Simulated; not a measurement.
`BC(C=O)[SiH2]Cl` + ethanol → `CCO[SiH2]Cl` + `BCC=O`  (ligand exchange at the Si–C bond)

Program: an electronic-structure code. Geometries: PBE0-D4/def2-TZVP. ΔE: electronic, gas phase. CCSD(T)/CBS adds triple-zeta CCSD(T) − MP2 to the extrapolated MP2 energy (def2 sets, frozen cores). Functionals use def2-TZVPP. One conformer a species, not always the lowest.

| level | ΔE (kJ/mol) | difference from CCSD(T)/CBS |
| --- | --- | --- |
| PBE-D4 | -81.4 | 11.2 |
| ωB97M-V | -92.4 | 0.2 |
| B2PLYP | -100.2 | -7.6 |
| PBE | -85.5 | 7.1 |
| SCS-MP2/def2-TZVPP | -95.9 | -3.3 |
| CCSD/def2-TZVPP | -95.4 | -2.8 |
| CCSD(T)/def2-TZVPP | -90.9 | 1.7 |
| MP2/def2-QZVPP | -91.7 | 0.9 |
| SCS-MP2/def2-QZVPP | -97.5 | -4.9 |
| HF/CBS(def2) | -121.6 | -29.0 |
| CCSD(T)/CBS | -92.6 | 0 |

Largest T1 diagnostic among the species: 0.014.

The D4 term adds +6.9 kJ/mol with B3LYP and +3.6 kJ/mol with PBE0; it sums over pairs of atoms, weighted by their polarisabilities, and B3LYP, whose exchange is more repulsive, gets the larger term. In def2-TZVPP, CCSD(T) changes the Hartree–Fock value by +28.6 kJ/mol (the triples alone add +4.5 kJ/mol) and MP2 changes it by +29.4 kJ/mol. From PBE to PBE0 (25 % exact exchange), in def2-TZVPP and without D4, ΔE moves by −3.2 kJ/mol.

B3LYP here is the variant with VWN-RPA as its local correlation; programs differ in this.

CCSD(T)/CBS has its own doubt, a few kJ/mol and more with outer-core shells, so smaller differences from it don't rank the levels.

Wall-clock times of runs on species here (9 to 12 atoms): PBE-D4/def2-TZVPP single point (4 runs), 2 to 4.7 s each; B97M-V/def2-TZVPP single point (3 runs), 5.5 to 19 s each; PBE0-D4/def2-TZVP relaxation (4 runs), 14 to 99 s each; CCSD(T)/def2-TZVPP single point (4 runs), 30 s to 6.5 min each. They ran on 2 to 4 threads of various Arm Neoverse processors (where recorded). Some hosts were shared, and the program was a development build.
